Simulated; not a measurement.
Reactions of `COB(S)S`.

Calculated with an electronic-structure code (gas phase, PBE0-D4/def2-TZVP geometries, no zero-point term in ΔE). CCSD(T)/CBS is the MP2 limit (def2-TZVPP, def2-QZVPP) plus CCSD(T) − MP2 in def2-TZVPP, frozen cores. Small cases extrapolate CCSD(T) itself. Open shells (•) are unrestricted, without spin–orbit coupling. For Br, Ga, Se outer-core shells are correlated without core-valence functions, which leaves a few kJ/mol of doubt a bond. Scalar relativity is left out up to krypton. Each species was taken in one conformer, which may not be the lowest.

| reaction | CCSD(T)/CBS(def2) (kcal/mol) |
| --- | --- |
| `COB(S)S` + `C[SiH](N)O` → `CN[SiH](C)O` + `OB(S)S` | ? |
| `COB(S)S` + HBr → `SB(S)Br` + CH₃OH | 10.8 |
| `COB(S)S` + H₂O → `OB(S)S` + CH₃OH | 2.9 |
| `COB(S)S` + H–F → `COB(F)S` + H₂S | ? |
| `COB(S)S` → `[CH2]` (triplet) + `OB(S)S` | ? |
| `COB(S)S` + `[OH][GaH][SeH]` → `C[O][GaH][SeH]` + `OB(S)S` | 3.0 |
| `COB(S)S` + NH₃ → `COB(N)S` + H₂S | -6.3 |
| `COB(S)S` + NH₃ → `NB(S)S` + CH₃OH | 6.1 |
| `COB(S)S` → `CO[B]S`• + `[SH]`• | 106.1 |

(1) Fill in the missing values. (Best estimate.)

Largest T1 diagnostic: 0.015, for `CO[B]S`•.

Extrapolated directly: `COB(S)S` + H₂O → `OB(S)S` + CH₃OH; `COB(S)S` + H–F → `COB(F)S` + H₂S; `COB(S)S` → `[CH2]` (triplet) + `OB(S)S`; `COB(S)S` + NH₃ → `NB(S)S` + CH₃OH; `COB(S)S` → `CO[B]S`• + `[SH]`•.

Answers

(1) The calculation gave: `COB(S)S` + `C[SiH](N)O` → `CN[SiH](C)O` + `OB(S)S`: -2.1 kcal/mol; `COB(S)S` + H–F → `COB(F)S` + H₂S: -16.3 kcal/mol; `COB(S)S` → `[CH2]` (triplet) + `OB(S)S`: +92.2 kcal/mol.

Wall times of runs on species here (2 to 14 atoms): PBE0-D4/def2-TZVPP single point (19 runs), 0.15 to 7 s each; PBE0-D4/def2-TZVP vibrational analysis (15 runs), 0.8 s to 3.7 min each. They ran on 2 to 4 threads of various AMD EPYC and Arm Neoverse processors (where recorded). Some hosts were shared, and the program was a development build.
